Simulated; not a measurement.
Results of a calculation; reference values are marked as such.
Species: the lead ion Pb50+. Configuration: [Ar] 3d10 4s2 4p1 5p1 (not the ground configuration). Code: a radial shooting solver on a logarithmic mesh with Libxc functionals. Model: scalar-relativistic Kohn-Sham, PBE, spin-polarised, spherical densities, point nucleus; open shells are filled with parallel spins first (spin-orbit coupling, left out, can overturn this in heavy ions).

Normalised radial functions P(r) = r R(r), r in bohr:

```
   r/bohr * 3p down, o 4p up, + 4p down (the largest magnitude, 2.66, reaches the edge; | marks zero, & curves that meet)
0.0006118                             &
0.0007903                             &
 0.001013                             &
 0.001308                             &
  0.00169                             &
 0.002183                             &
 0.002797                             &*
 0.003613                             |&
 0.004668                             |&*
 0.005981                             |&*
 0.007726                             | & *
 0.009981                             |  & *
  0.01289                             |   &  *
  0.01652                             |     &   *
  0.02134                             |      &     *
  0.02757                             |        &     *
  0.03533                             |        &      *
  0.04563                             |       &      *
  0.05895                             |   &    *
  0.07614                          & *|
  0.09758                *   &        |
    0.126      *         &            |
   0.1628  *                 &        |
   0.2086      *                      | &
   0.2695                *            |              &
   0.3482                        *    |                    &
   0.4497                            *|               &
   0.5763                             *      &
   0.7444                             * &
   0.9616                             &
    1.232                             &
    1.592                             &
```

3p down: eigenvalue -5708.8 eV, 1 radial node at r = 0.0743 bohr, <r> = 0.173 bohr, 90 % of the charge inside 0.257 bohr. 4p up: eigenvalue -2842.6 eV, 2 radial nodes at r = 0.0694, 0.201 bohr, <r> = 0.350 bohr, 90 % of the charge inside 0.499 bohr. 4p down (empty): eigenvalue -2833.8 eV, 2 radial nodes at r = 0.0694, 0.201 bohr, <r> = 0.350 bohr, 90 % of the charge inside 0.499 bohr.

Cost: the calculation behind this needed 0.19 s of wall time on one thread (processor not recorded).
